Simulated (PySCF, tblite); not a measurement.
Isomers of C6H9PS, one GFN2-xTB conformer each. Single-point energies are computed at PBE0/pcSseg-1 (PySCF, gas phase, no added dispersion term), electronic only.

**Question.** Rank them by PBE0/pcSseg-1 energy, lowest first (kcal/mol).
A. `[CH3:1][CH:2]([CH3:3])[c:4]1[cH:5][s:6][cH:7][p:8]1` with C1–C2–C4–C5 -62°
B. `[CH2:1]=[CH:2][C:3]1=[CH:4][CH2:5][P@H:6](=[S:7])[CH2:8]1` with C1–C2–C3–C4 174°, C3–C4–C5–P6 -18°, C4–C5–P6–S7 151°, C5–P6–C8–C3 -23°, C2–C3–C8–P6 -164°
C. `Cc1pc(C)c(C)s1`
D. `[CH3:1][CH2:2][C:3]1=[CH:4][CH:5]=[CH:6][P@H:7]1=[S:8]` with C1–C2–C3–C4 141°
E. `[CH:1]#[C:2][CH2:3][P@:4]([CH3:5])(=[S:6])[CH:7]=[CH2:8]` with C2–C3–P4–C5 -55°, C3–P4–C7–C8 127°

**Answer.** C (0.0), A (4.2), B (6.2), D (11.8), E (39.3).

As drawn, the lowest has an aromatic ring, which the highest lacks; the highest has a C≡C bond and a C=C bond outside aromatic rings, which the lowest lacks. Neighbours under 2.5 kcal/mol apart (CC(C)c1cscp1 and C=CC1=CC[P@H](=S)C1) can change places with a better method, another conformer or zero-point energy. GFN2-xTB itself gives, in the same order: 2.1, 6.2, 1.7, 0.0, 39.7. GFN2-xTB puts CCC1=CC=C[P@H]1=S lowest instead; measured from each level's own lowest isomer, the values differ by up to 11.8 kcal/mol (CCC1=CC=C[P@H]1=S: 0.0 against 11.8).

**Question.** Which frontier levels, dipoles and rotational constants go with these structures?

**Answer.** 
```
             SMILES  HOMO (eV, PBE0/pcSseg-1)  LUMO (eV)  dipole (D)       A, B, C (MHz)
     Cc1pc(C)c(C)s1                     -6.38      -1.04        1.46   2222, 1348, 852.4
       CC(C)c1cscp1                     -6.92      -1.28        1.30   2524, 1019, 859.4
C=CC1=CC[P@H](=S)C1                     -6.63      -1.29        4.56  3536, 794.4, 672.4
  CCC1=CC=C[P@H]1=S                     -6.57      -2.12        4.41   1627, 1560, 900.9
 C#CC[P@](C)(=S)C=C                     -6.55      -0.80        4.03   2050, 1049, 889.3
```

**Question.** What happens when harmonic zero-point energies from GFN2-xTB frequencies are added?

**Answer.** 
```
             SMILES  ZPE (kcal/mol)  electronic (kcal/mol)  with ZPE (kcal/mol)
     Cc1pc(C)c(C)s1            82.7                    0.0                  0.0
       CC(C)c1cscp1            83.5                    4.2                  5.1
C=CC1=CC[P@H](=S)C1            81.0                    6.2                  4.6
  CCC1=CC=C[P@H]1=S            81.8                   11.8                 10.9
 C#CC[P@](C)(=S)C=C            78.9                   39.3                 35.5
```

The zero-point energies span 4.6 kcal/mol. The lowest isomer stays, but the order above it changes.

**Question.** As an exercise, what shares would exp(−E/RT) give at 2000 K from these electronic energies alone (no entropy, no degeneracies)?

**Answer.** RT = 3.974 kcal/mol: Cc1pc(C)c(C)s1 62.1 %, CC(C)c1cscp1 21.7 %, C=CC1=CC[P@H](=S)C1 13.0 %, CCC1=CC=C[P@H]1=S 3.2 %, C#CC[P@](C)(=S)C=C under 0.1 %.

Wall time of the runs with 17 atoms in the input, where recorded: PBE0/pcSseg-1 NMR shielding in PySCF (5 runs), 32 s to 1.9 min each. They ran on one thread of Intel Xeon 6975P-C or Intel Xeon Platinum 8259CL (where recorded). Each time covers all that its run computed. Some hosts were shared, so the times are rough.
